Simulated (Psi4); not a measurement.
Psi4 was given this input:
```
memory 2 GB

molecule mol {
1 2
Ge    0.009689   -0.006771    0.301893
F     0.795187    1.454606   -0.530416
F    -1.039468   -1.786469   -0.754202
}

set {
  basis 6-31g
  reference uhf
  stability_analysis follow
  scf_type pk
}

energy('scf')
print_variables()
```

Question: Predict the total energy from HF/6-31G run with Psi4 1.11.

Answer: -2273.5263 Eh

Question: What nuclear repulsion energy does HF/6-31G give?

Answer: 159.2794 Eh

Question: Predict the <S^2> from HF/6-31G.

Answer: 0.753

Question: Give the number of basis functions at the level HF/6-31G.

Answer: 47

These values belong to the state on which the SCF converged, which isn't shown to be the lowest.
